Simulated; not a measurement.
Reactions of `C#CCCCl`.

Isolated molecules relaxed with PBE0-D4/def2-TZVP; ΔE leaves out vibrations. CCSD(T)/CBS is the MP2 limit (def2-TZVPP, def2-QZVPP) plus CCSD(T) − MP2 in def2-TZVPP, frozen cores. This one scheme is used for every species. DFT in def2-TZVPP. B3LYP here is the variant with VWN-RPA as its local correlation; programs differ in this. For Se outer-core shells are correlated without core-valence functions, which leaves a few kJ/mol of doubt a bond. Scalar relativity is left out up to krypton. One conformer a species, not always the lowest.

```csv
reaction,ωB97M-V (kJ/mol),B3LYP-D4 (kJ/mol)
`C#CCCCl` + `N[SiH3]` → `N[SiH2]CCl` + `C#CC`,-39,-39
`C#CCCCl` + `[SiH3][SeH]` → `C#C[Se][SiH3]` + `CCCl`,17,13
`C#CCCCl` + `OCF` → `FCOCCCl` + acetylene,53,54
`C#CCCCl` + NH₃ → `C#CCCN` + HCl,14,16
`C#CCCCl` + `BO` → `OBCCCl` + acetylene,-28,-23
`C#CCCCl` + H₂ → `C#CC` + `CCl`,-57,-59
`C#CCCCl` + `CBC` → `CB(C)CCl` + `C#CC`,-47,-47
`C#CCCCl` + HCl → `C#CCCl` + `CCl`,42,37
`C#CCCCl` + `N=CCl` → `C#CC(=N)Cl` + `CCCl`,-4,-13
```

(1) Give the CCSD(T)/CBS values in the same order. (Estimate.)

Largest T1 diagnostic: 0.014, for `BO`.

Results:

(1) The program gave: -36, 16, 55, 16, -28, -54, -45, 44, -7 kJ/mol.

Wall-clock times of runs on species here (2 to 13 atoms): PBE0-D4/def2-TZVPP single point (22 runs), 0.05 to 3.8 s each; PBE0-D4/def2-TZVP vibrational analysis (18 runs), 0.15 s to 2.3 min each. They ran on 2 to 4 threads of various AMD EPYC, Arm Neoverse and Intel Xeon processors (where recorded). Some hosts were shared with other jobs. The program was a development build.
